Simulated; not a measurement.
Spin states of PdH2, started bent 150. Each multiplicity (1, 3) was relaxed separately from this start (or a copy with other small noise):

```xyz
3

Pd    -0.0389    -0.0078    -0.2600
H      1.6736     0.0043     0.1661
H     -1.6347     0.0035     0.0940
```

Charge 0. Energies are electronic, without zero-point terms. Runs at multiplicity 5 are not shown (unconverged, doubtful or too high), so this orders the listed states alone. The multiplicity alone is fixed; the spatial state is the one that the search reached.

**Question.** Which multiplicity is lowest with r2SCANh/def2-TZVP with def2 ECPs (unrestricted), and by how much?

**Answer.** Singlet < triplet. The singlet lies lowest; the triplet follows 34.9 kcal/mol above it.

```json
[
 {"state": "singlet", "ΔE (kcal/mol)": "0.0", "<S²>": "0.00", "point group": "C2v", "bonding": "same bonds, bent, 73°, with the ligands H···H only 1.78 Å apart", "Hessian": "minimum"},
 {"state": "triplet", "ΔE (kcal/mol)": "34.9", "<S²>": "2.00", "point group": "C2v", "bonding": "same bonds, bent, 133°", "Hessian": "minimum"}
]
```

- singlet: distances Pd1–H2 1.502 Å, Pd1–H3 1.502 Å; angles at Pd1 73°.
- triplet: distances Pd1–H2 1.601 Å, Pd1–H3 1.601 Å; angles at Pd1 133°.

Spin–orbit coupling is left out, which matters for heavy atoms.
